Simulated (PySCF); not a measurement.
Whose spectrum? (cation solvate)

All values: TDDFT CAM-B3LYP/def2-SVP, gas phase, PySCF SCF with an in-house response code, fitting set def2-universal-JFIT up to Ne and JKFIT beyond, grid level 1 (kernel 0), vertical, one conformer each, geometries GFN2-xTB; core orbitals frozen in the response, virtual orbitals above 1.5 Eh left out. The lowest 6 singlets were sought, and the brightest is taken among them. The runs took about 2 CPU minutes each on shared server CPUs.

Tight-binding distances from s-block cations to their ligands are unreliable. The number of ligands bound can differ between members.

One system has its HOMO at -18.68 eV, its LUMO at -8.40 eV and these singlet states:

```
state    eV      f
   S1  6.30  0.000
   S2  6.32  0.000
   S3  7.11  0.008
   S4  7.11  0.003
   S5  7.32  0.582
   S6  7.42  0.029
```

Problem. Which is it?
A. COC(=O)C(F)F.COC(=O)C(F)F.[Li+] ([C6H8F4LiO4]+)
B. COC(=O)C(F)F.COC(=O)C(F)F.[Ca+2] ([C6H8CaF4O4]2+)
C. COC(=O)C(F)F.COC(=O)C(F)F.[Na+] ([C6H8F4NaO4]+)

Solution. B.

Problem. How do the candidates compare?

Solution. 
| system | HOMO / eV | LUMO / eV | S1 / eV | f(S1) | brightest state sought / eV |
| --- | --- | --- | --- | --- | --- |
| COC(=O)C(F)F.COC(=O)C(F)F.[Ca+2] | -18.68 | -8.40 | 6.30 | 0.000 | 7.32 |
| COC(=O)C(F)F.COC(=O)C(F)F.[Li+] | -14.69 | -3.62 | 6.29 | 0.001 | 8.03 |
| COC(=O)C(F)F.COC(=O)C(F)F.[Na+] | -14.38 | -3.47 | 6.10 | 0.001 | 8.03 |

Hardware for the timed runs behind this: one thread of Arm Neoverse N1. The hosts were shared with other jobs.
